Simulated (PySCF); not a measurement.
PySCF input file for C2H7F2NSi, SMILES C([SiH2]N)C(F)F, ωB97X/def2-TZVP. Geometry: PBE0-D3(BJ)/def2-SVP. This is a generated structure with no PubChem entry under its InChIKey; it may be hypothetical. The values are those of a single conformer.

```python
import numpy as np
from pyscf import gto, scf, dft, lo
from pyscf.data import radii
from pyscf.prop.polarizability import rks as pol

mol = gto.M(
    atom='''
    N     2.80778656    0.17063312   -0.00000001
    Si    1.19379666   -0.45013099    0.00000001
    C    -0.13694267    0.91733365   -0.00000001
    C    -1.56174430    0.43622042   -0.00000000
    F    -1.79872298   -0.33220877   -1.09234532
    F    -1.79872298   -0.33220876    1.09234532
    H     3.21087426    0.57596623    0.83609468
    H     3.21087426    0.57596622   -0.83609469
    H     1.02578306   -1.27501480   -1.23055466
    H     1.02578306   -1.27501479    1.23055468
    H     0.01903225    1.55696031    0.88439136
    H     0.01903224    1.55696029   -0.88439138
    H    -2.30990285    1.25001190   -0.00000001
    ''',
    basis='def2-TZVP',
    charge=0,
    spin=0,
    symmetry=True,
    max_memory=1600,
    verbose=4,
)
mf = dft.RKS(mol, xc='wb97x').density_fit(auxbasis='def2-universal-jkfit')
mf.grids.level = 3
mf.conv_tol = 1e-10
mf.max_cycle = 100
mf.kernel()
mf.analyze()

# [left out here: the lines that compute and print the populations, bond orders and multipoles]
```

Log of the run:

```
[...]
MO #204 (A' #125), energy= 6.7832473057444 occ= 0
MO #205 (A" #80), energy= 6.97072348045978 occ= 0
MO #206 (A" #81), energy= 6.97226580108772 occ= 0
MO #207 (A' #126), energy= 6.97517147907481 occ= 0
MO #208 (A' #127), energy= 6.98470165915047 occ= 0
MO #209 (A" #82), energy= 6.99101259281127 occ= 0
MO #210 (A" #83), energy= 7.006538313062 occ= 0
MO #211 (A' #128), energy= 7.06667946287705 occ= 0
MO #212 (A' #129), energy= 7.1519196071731 occ= 0
MO #213 (A' #130), energy= 7.1956516684738 occ= 0
MO #214 (A' #131), energy= 7.34555678042811 occ= 0
MO #215 (A" #84), energy= 7.35856473293679 occ= 0
MO #216 (A" #85), energy= 7.42546706681961 occ= 0
MO #217 (A' #132), energy= 7.46926333847722 occ= 0
MO #218 (A" #86), energy= 7.62468744580139 occ= 0
MO #219 (A" #87), energy= 8.40194455376401 occ= 0
MO #220 (A" #88), energy= 8.46392710972724 occ= 0
MO #221 (A' #133), energy= 8.50565301261107 occ= 0
MO #222 (A' #134), energy= 8.54163527754358 occ= 0
MO #223 (A" #89), energy= 8.80757445147782 occ= 0
MO #224 (A' #135), energy= 8.90767658478801 occ= 0
MO #225 (A" #90), energy= 8.94865537343595 occ= 0
MO #226 (A' #136), energy= 9.05038770921972 occ= 0
MO #227 (A' #137), energy= 9.09463094453461 occ= 0
MO #228 (A" #91), energy= 9.12437102416243 occ= 0
MO #229 (A' #138), energy= 11.5565343812788 occ= 0
MO #230 (A' #139), energy= 22.3688827581007 occ= 0
MO #231 (A' #140), energy= 22.5685926023924 occ= 0
MO #232 (A' #141), energy= 31.7729353691124 occ= 0
MO #233 (A" #92), energy= 57.0688827780884 occ= 0
MO #234 (A' #142), energy= 57.2670609824124 occ= 0
 ** Mulliken pop on meta-lowdin orthogonal AOs  **
 ** Mulliken pop  **
pop of  0 N 1s            1.99993
pop of  0 N 2s            1.31220
pop of  0 N 3s            0.00161
pop of  0 N 4s            0.00180
pop of  0 N 5s            0.00011
pop of  0 N 2px           1.47240
pop of  0 N 2py           1.67625
pop of  0 N 2pz           1.23481
pop of  0 N 3px           0.00976
pop of  0 N 3py           0.02098
pop of  0 N 3pz           0.00113
pop of  0 N 4px           0.00135
pop of  0 N 4py           0.00096
pop of  0 N 4pz           0.00056
pop of  0 N 3dxy          0.00184
pop of  0 N 3dyz          0.00151
pop of  0 N 3dz^2         0.00139
pop of  0 N 3dxz          0.00011
pop of  0 N 3dx2-y2       0.00165
pop of  0 N 4dxy          0.00020
pop of  0 N 4dyz          0.00001
pop of  0 N 4dz^2         0.00004
pop of  0 N 4dxz          0.00033
pop of  0 N 4dx2-y2       0.00025
pop of  0 N 4f-3          0.00038
pop of  0 N 4f-2          0.00027
pop of  0 N 4f-1          0.00047
pop of  0 N 4f+0          0.00005
pop of  0 N 4f+1          0.00048
pop of  0 N 4f+2          0.00005
pop of  0 N 4f+3          0.00038
pop of  1 Si 1s           1.99999
pop of  1 Si 2s           1.99969
pop of  1 Si 3s           0.99671
pop of  1 Si 4s           0.00323
pop of  1 Si 5s           0.00023
pop of  1 Si 2px          1.99986
pop of  1 Si 2py          1.99986
pop of  1 Si 2pz          1.99986
pop of  1 Si 3px          0.57210
pop of  1 Si 3py          0.72022
pop of  1 Si 3pz          0.83721
pop of  1 Si 4px          0.00937
pop of  1 Si 4py          0.00999
pop of  1 Si 4pz          0.00842
pop of  1 Si 5px          0.00178
pop of  1 Si 5py          0.00081
pop of  1 Si 5pz          0.00049
pop of  1 Si 6px          0.00016
pop of  1 Si 6py          0.00008
pop of  1 Si 6pz          0.00005
pop of  1 Si 3dxy         0.01564
pop of  1 Si 3dyz         0.00967
pop of  1 Si 3dz^2        0.00840
pop of  1 Si 3dxz         0.00154
pop of  1 Si 3dx2-y2      0.00919
pop of  1 Si 4dxy         0.00149
pop of  1 Si 4dyz         0.00295
pop of  1 Si 4dz^2        0.00194
pop of  1 Si 4dxz         0.00094
pop of  1 Si 4dx2-y2      0.00246
pop of  1 Si 4f-3         0.00092
pop of  1 Si 4f-2         0.00004
pop of  1 Si 4f-1         0.00099
pop of  1 Si 4f+0         0.00005
pop of  1 Si 4f+1         0.00026
pop of  1 Si 4f+2         0.00025
pop of  1 Si 4f+3         0.00055
pop of  2 C 1s            1.99991
pop of  2 C 2s            1.06577
pop of  2 C 3s            0.00195
pop of  2 C 4s            0.00341
pop of  2 C 5s            0.00034
pop of  2 C 2px           1.08273
pop of  2 C 2py           1.19957
pop of  2 C 2pz           1.12470
pop of  2 C 3px           0.00262
pop of  2 C 3py           0.00351
pop of  2 C 3pz           0.00291
pop of  2 C 4px           0.00158
pop of  2 C 4py           0.00095
pop of  2 C 4pz           0.00051
pop of  2 C 3dxy          0.00189
pop of  2 C 3dyz          0.00123
pop of  2 C 3dz^2         0.00157
pop of  2 C 3dxz          0.00053
pop of  2 C 3dx2-y2       0.00080
pop of  2 C 4dxy          0.00041
pop of  2 C 4dyz          0.00040
pop of  2 C 4dz^2         0.00013
pop of  2 C 4dxz          0.00041
pop of  2 C 4dx2-y2       0.00052
pop of  2 C 4f-3          0.00045
pop of  2 C 4f-2          0.00008
pop of  2 C 4f-1          0.00118
pop of  2 C 4f+0          0.00006
pop of  2 C 4f+1          0.00017
pop of  2 C 4f+2          0.00006
pop of  2 C 4f+3          0.00041
pop of  3 C 1s            1.99992
pop of  3 C 2s            0.93944
pop of  3 C 3s            0.00698
pop of  3 C 4s            0.00060
pop of  3 C 5s            0.00013
pop of  3 C 2px           1.05847
pop of  3 C 2py           0.84346
pop of  3 C 2pz           0.61656
pop of  3 C 3px           0.00746
pop of  3 C 3py           0.00931
pop of  3 C 3pz           0.01292
pop of  3 C 4px           0.00038
pop of  3 C 4py           0.00048
pop of  3 C 4pz           0.00040
pop of  3 C 3dxy          0.00366
pop of  3 C 3dyz          0.00391
pop of  3 C 3dz^2         0.00576
pop of  3 C 3dxz          0.00358
pop of  3 C 3dx2-y2       0.00326
pop of  3 C 4dxy          0.00029
pop of  3 C 4dyz          0.00032
pop of  3 C 4dz^2         0.00023
pop of  3 C 4dxz          0.00030
pop of  3 C 4dx2-y2       0.00014
pop of  3 C 4f-3          0.00039
pop of  3 C 4f-2          0.00027
pop of  3 C 4f-1          0.00092
pop of  3 C 4f+0          0.00044
pop of  3 C 4f+1          0.00011
pop of  3 C 4f+2          0.00015
pop of  3 C 4f+3          0.00045
pop of  4 F 1s            1.99997
pop of  4 F 2s            1.83661
pop of  4 F 3s            0.00464
pop of  4 F 4s            0.00066
pop of  4 F 5s            0.00003
pop of  4 F 2px           1.95029
pop of  4 F 2py           1.80872
pop of  4 F 2pz           1.68752
pop of  4 F 3px           0.00351
pop of  4 F 3py           0.00254
pop of  4 F 3pz           0.00207
pop of  4 F 4px           0.00019
pop of  4 F 4py           0.00023
pop of  4 F 4pz           0.00032
pop of  4 F 3dxy          0.00059
pop of  4 F 3dyz          0.00305
pop of  4 F 3dz^2         0.00198
pop of  4 F 3dxz          0.00103
pop of  4 F 3dx2-y2       0.00067
pop of  4 F 4dxy          0.00007
pop of  4 F 4dyz          0.00035
pop of  4 F 4dz^2         0.00022
pop of  4 F 4dxz          0.00011
pop of  4 F 4dx2-y2       0.00007
pop of  4 F 4f-3          0.00001
pop of  4 F 4f-2          0.00005
pop of  4 F 4f-1          0.00015
pop of  4 F 4f+0          0.00005
pop of  4 F 4f+1          0.00003
pop of  4 F 4f+2          0.00007
pop of  4 F 4f+3          0.00001
pop of  5 F 1s            1.99997
pop of  5 F 2s            1.83661
pop of  5 F 3s            0.00464
pop of  5 F 4s            0.00066
pop of  5 F 5s            0.00003
pop of  5 F 2px           1.95029
pop of  5 F 2py           1.80872
pop of  5 F 2pz           1.68752
pop of  5 F 3px           0.00351
pop of  5 F 3py           0.00254
pop of  5 F 3pz           0.00207
pop of  5 F 4px           0.00019
pop of  5 F 4py           0.00023
pop of  5 F 4pz           0.00032
pop of  5 F 3dxy          0.00059
pop of  5 F 3dyz          0.00305
pop of  5 F 3dz^2         0.00198
pop of  5 F 3dxz          0.00103
pop of  5 F 3dx2-y2       0.00067
pop of  5 F 4dxy          0.00007
pop of  5 F 4dyz          0.00035
pop of  5 F 4dz^2         0.00022
pop of  5 F 4dxz          0.00011
pop of  5 F 4dx2-y2       0.00007
pop of  5 F 4f-3          0.00001
pop of  5 F 4f-2          0.00005
pop of  5 F 4f-1          0.00015
pop of  5 F 4f+0          0.00005
pop of  5 F 4f+1          0.00003
pop of  5 F 4f+2          0.00007
pop of  5 F 4f+3          0.00001
pop of  6 H 1s            0.75412
pop of  6 H 2s            0.00508
pop of  6 H 3s            0.00376
pop of  6 H 2px           0.00075
pop of  6 H 2py           0.00124
pop of  6 H 2pz           0.00048
pop of  7 H 1s            0.75412
pop of  7 H 2s            0.00508
pop of  7 H 3s            0.00376
pop of  7 H 2px           0.00075
pop of  7 H 2py           0.00124
pop of  7 H 2pz           0.00048
pop of  8 H 1s            1.10758
pop of  8 H 2s            0.00274
pop of  8 H 3s            0.00067
pop of  8 H 2px           0.00015
pop of  8 H 2py           0.00135
pop of  8 H 2pz           0.00310
pop of  9 H 1s            1.10758
pop of  9 H 2s            0.00274
pop of  9 H 3s            0.00067
pop of  9 H 2px           0.00015
pop of  9 H 2py           0.00135
pop of  9 H 2pz           0.00310
pop of  10 H 1s           0.86735
pop of  10 H 2s           0.00390
pop of  10 H 3s           0.00212
pop of  10 H 2px          0.00008
pop of  10 H 2py          0.00035
pop of  10 H 2pz          0.00049
pop of  11 H 1s           0.86735
pop of  11 H 2s           0.00390
pop of  11 H 3s           0.00212
pop of  11 H 2px          0.00008
pop of  11 H 2py          0.00035
pop of  11 H 2pz          0.00049
pop of  12 H 1s           0.88404
pop of  12 H 2s           0.00668
pop of  12 H 3s           0.00301
pop of  12 H 2px          0.00082
pop of  12 H 2py          0.00079
pop of  12 H 2pz          0.00041
 [note: PySCF takes these on meta-Lowdin orbitals]
 ** Mulliken atomic charges  **
charge of    0N =     -0.74325
charge of    1Si =      0.78264
charge of    2C =     -0.50075
charge of    3C =      0.47933
charge of    4F =     -0.30583
charge of    5F =     -0.30583
charge of    6H =      0.23458
charge of    7H =      0.23458
charge of    8H =     -0.11559
charge of    9H =     -0.11559
charge of   10H =      0.12572
charge of   11H =      0.12572
charge of   12H =      0.10426
Dipole moment(X, Y, Z, Debye):  1.50146,  3.07993,  0.00000
Mulliken charges [-0.6688  0.4091 -0.3662  0.2981 -0.2083 -0.2083  0.2388  0.2388 -0.0331
 -0.0331  0.125   0.125   0.0828] spin [0. 0. 0. 0. 0. 0. 0. 0. 0. 0. 0. 0. 0.]
lowdin charges [-0.2786  0.2144 -0.385  -0.5035  0.1448  0.1448  0.1548  0.1548 -0.0334
 -0.0334  0.1499  0.1499  0.1205] spin [0. 0. 0. 0. 0. 0. 0. 0. 0. 0. 0. 0. 0.]
meta_lowdin charges [-0.7433  0.7826 -0.5008  0.4793 -0.3058 -0.3058  0.2346  0.2346 -0.1156
 -0.1156  0.1257  0.1257  0.1043] spin [0. 0. 0. 0. 0. 0. 0. 0. 0. 0. 0. 0. 0.]
IAO charges [-0.8694  0.9571 -0.6126  0.4752 -0.3178 -0.3178  0.2676  0.2676 -0.1468
 -0.1468  0.1547  0.1547  0.1343] spin [0. 0. 0. 0. 0. 0. 0. 0. 0. 0. 0. 0. 0.]
bond order N1-Si2: Mayer 1.097, Wiberg (Lowdin) 1.526
bond order Si2-C3: Mayer 0.887, Wiberg (Lowdin) 1.076
bond order Si2-C4: Mayer 0.018, Wiberg (Lowdin) 0.147
bond order C3-C4: Mayer 0.989, Wiberg (Lowdin) 1.282
bond order C3-F5: Mayer -0.011, Wiberg (Lowdin) 0.111
bond order C4-F5: Mayer 1.056, Wiberg (Lowdin) 1.713
bond order C3-F6: Mayer -0.011, Wiberg (Lowdin) 0.111
bond order C4-F6: Mayer 1.056, Wiberg (Lowdin) 1.713
bond order N1-H7: Mayer 0.923, Wiberg (Lowdin) 0.961
bond order N1-H8: Mayer 0.923, Wiberg (Lowdin) 0.961
bond order Si2-H9: Mayer 0.979, Wiberg (Lowdin) 0.924
bond order Si2-H10: Mayer 0.979, Wiberg (Lowdin) 0.924
bond order C3-H11: Mayer 0.943, Wiberg (Lowdin) 0.836
bond order C3-H12: Mayer 0.943, Wiberg (Lowdin) 0.836
bond order C4-H13: Mayer 0.986, Wiberg (Lowdin) 0.871
dipole / D [1.5015 3.0799 0.    ] traceless quadrupole (Buckingham) / D A [[ 1.1987  1.6881  0.    ]
 [ 1.6881  0.2795  0.    ]
 [ 0.      0.     -1.4782]]
ESP charges [-1.176   0.8124 -0.6526  0.4408 -0.238  -0.238   0.4323  0.4323 -0.1208
 -0.1208  0.1814  0.1814  0.0656]
Isotropic polarizability 57.8485181966
Polarizability anisotropy 9.70307426243
 [note: both in bohr^3; PySCF takes this anisotropy from the diagonal elements only, leaving out the xy element of -1.466, so the rotation-invariant anisotropy is somewhat larger]
```

The run converged.

Cost: very roughly 2.2 core-minutes.
